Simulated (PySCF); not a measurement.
Someone meant to run PySCF with HF/def2-SV(P) on F3La (SMILES [F][La]([F])[F]), singlet, geometry from GFN2-xTB (such geometries of metal compounds can be far from the true shape) (core potentials on La).

PySCF was given this input:
```python
from pyscf import gto, scf

mol = gto.M(
    atom='''
La    0.03101627   -0.05651823   -0.13480663
F    -1.70864996   -0.89419144    0.33144867
F    -0.05107305    1.90142145   -0.45924858
F     1.56328666   -0.64928125    0.98157523
''',
    basis='def2-sv(p)',
    ecp={'La': 'def2-sv(p)'},
    verbose=4,
)

mf = scf.RHF(mol)
mf.kernel
print('E =', mf.e_tot)
```

What the program printed (banner, timings and long lists left out):

```
PySCF version 2.14.0

[INPUT] verbose = 4
[INPUT] num. atoms = 4
[INPUT] num. electrons = 38
[INPUT] charge = 0
[INPUT] spin (= nelec alpha-beta = 2S) = 0
[INPUT] symmetry False subgroup None
[INPUT] Mole.unit = angstrom
[INPUT] Symbol           X                Y                Z      unit          X                Y                Z       unit  Magmom
[INPUT]  1 La     0.031016270000  -0.056518230000  -0.134806630000 AA    0.058612255706  -0.106803975745  -0.254747610476 Bohr   0.0
[INPUT]  2 F     -1.708649960000  -0.894191440000   0.331448670000 AA   -3.228880467149  -1.689776924530   0.626347210651 Bohr   0.0
[INPUT]  3 F     -0.051073050000   1.901421450000  -0.459248580000 AA   -0.096514076846   3.593165787873  -0.867854039295 Bohr   0.0
[INPUT]  4 F      1.563286660000  -0.649281250000   0.981575230000 AA    2.954183641586  -1.226963740315   1.854908355357 Bohr   0.0

nuclear repulsion = 117.567265728239
number of shells = 29
number of NR pGTOs = 122
number of NR cGTOs = 67
basis = def2-sv(p)
ecp = {'La': 'def2-sv(p)'}
E = 0
```

Why isn't this the intended calculation, and what should change?

mf.kernel was named but not called. No SCF is run; the script ends without an error and prints an energy of 0. Mend: mf.kernel().
```diff
 mf = scf.RHF(mol)
-mf.kernel
-print('E =', mf.e_tot)
+mf.kernel()
```
The mended run converges to -329.39307 Eh.
